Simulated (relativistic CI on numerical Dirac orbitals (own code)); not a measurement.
Slater and spin-orbit integrals, Og91+

Method of calculation: Dirac-Coulomb-Breit CI, orbitals from a KLI potential per configuration, model QED, unscaled Slater integrals (own radial code, finite nucleus).

Slater integrals F^k, G^k are unscaled and averaged over j, outside the closed core [Ne]; ζ comes from projecting the Hamiltonian with its Breit term on Σ l·s of the shell.

- 3s2 3p6 3d9: ζ(3d) = 1.9557e+06 cm⁻¹; <r>(3d) = 0.09741, <r^2>(3d) = 0.01102 (bohr units).
- 3s2 3p5 3d10: ζ(3p) = 2.0289e+07 cm⁻¹; <r>(3p) = 0.1027, <r^2>(3p) = 0.0125 (bohr units).
- 3s2 3p6 3d8 4s: F^2(3d,3d) = 1.0451e+06, F^4(3d,3d) = 673800, ζ(3d) = 1.971e+06, G^2(3d,4s) = 141900 cm⁻¹; <r>(3d) = 0.09711, <r^2>(3d) = 0.01095, <r>(4s) = 0.1882, <r^2>(4s) = 0.04025 (bohr units).

(1) Give the Racah parameters of the d shell in 3s2 3p6 3d8 4s.

Averages of the first 10 configurations, taken without configuration mixing, which lowers the lowest level and can move excited configurations by several eV; other configurations of the list can lie among them:

```json
{"Configuration": "3s2 3p6 3d9", "Parity": "even", "States": "10", "Average energy above the lowest level (eV)": "244.3"}
{"Configuration": "3s2 3p5 3d10", "Parity": "odd", "States": "6", "Average energy above the lowest level (eV)": "2595.5"}
{"Configuration": "3s 3p6 3d10", "Parity": "even", "States": "2", "Average energy above the lowest level (eV)": "5592.5"}
{"Configuration": "3s2 3p6 3d8 4s", "Parity": "even", "States": "90", "Average energy above the lowest level (eV)": "4805.3"}
{"Configuration": "3s2 3p6 3d8 4p", "Parity": "odd", "States": "270", "Average energy above the lowest level (eV)": "5939.8"}
{"Configuration": "3s2 3p6 3d8 4d", "Parity": "even", "States": "450", "Average energy above the lowest level (eV)": "6837.0"}
{"Configuration": "3s2 3p6 3d7 4s2", "Parity": "even", "States": "120", "Average energy above the lowest level (eV)": "9425.2"}
{"Configuration": "3s2 3p5 3d9 4s", "Parity": "odd", "States": "120", "Average energy above the lowest level (eV)": "7143.4"}
{"Configuration": "3s2 3p4 3d10 4s", "Parity": "even", "States": "30", "Average energy above the lowest level (eV)": "9496.8"}
{"Configuration": "3s2 3p6 3d8 4f", "Parity": "odd", "States": "630", "Average energy above the lowest level (eV)": "7261.0"}
```

Answers

(1) B = F²/49 − 5F⁴/441 = 13690 cm⁻¹ and C = 35F⁴/441 = 53476 cm⁻¹.

The calculation behind this took 0.89 s on one thread (processor not recorded).
